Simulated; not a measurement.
Species: Cm V. Configuration: [Rn] 5f6.

All-electron calculation, Dirac Kohn-Sham, Wu-Cohen GGA, spin-unpolarised, spherical densities, finite nucleus; open shells fill j = l - 1/2 first; Fermi nuclear charge, rms radius 5.8153 fm. Program: a radial shooting solver on a logarithmic mesh with Libxc functionals.

Energy parts (eV):
total: -852666.49
kinetic: 1068145.71
electron-nucleus: -2218913.31
Hartree: 312115.39
exchange-correlation: -14014.28

Orbitals (lengths in bohr, moments of r in powers of bohr; <r^-3> diverges for s and p1/2):
orbital  occ.  eigenvalue (eV)  <r^-3>
1s1/2       2        -128392.2       -
2s1/2       2        -24410.74       -
2p1/2       2        -23608.01       -
2p3/2       4        -18868.78   41300
3s1/2       2        -6278.931       -
3p1/2       2        -5905.474       -
3p3/2       4        -4801.398   10440
3d3/2       4        -4206.169    1866
3d5/2       6        -3987.683    1399
4s1/2       2        -1671.569       -
4p1/2       2        -1499.577       -
4p3/2       4        -1205.494    2820
4d3/2       4        -931.0767   477.5
4d5/2       6        -877.7848   347.8
4f5/2       6        -516.4630   88.21
4f7/2       8        -502.0737   82.07
5s1/2       2        -411.8593       -
5p1/2       2        -342.5734       -
5p3/2       4        -269.1487   701.3
5d3/2       4        -167.0369   100.5
5d5/2       6        -156.0296   72.08
5f5/2       6         -46.3338   9.772
5f7/2       0         -44.8144   8.897
6s1/2       2         -94.0966       -
6p1/2       2         -72.9224       -
6p3/2       4         -59.8836   120.8
6d3/2       0         -34.8428   11.70
6d5/2       0         -33.5726   8.355
7s1/2       0         -32.1346       -
7p1/2       0         -26.3054       -
7p3/2       0         -23.4997   27.52

The highest occupied level is 5f5/2 at -46.334 eV. Summed over all electrons, <r^2> = 46.07 bohr^2, which gives a Langevin (diamagnetic) susceptibility term of -36.5 x 10^-6 cm^3/mol. The electron density at the nucleus is 8.664e+06 e/bohr^3.

Cost: the calculation behind this took 0.19 s of wall time on one thread (processor not recorded).
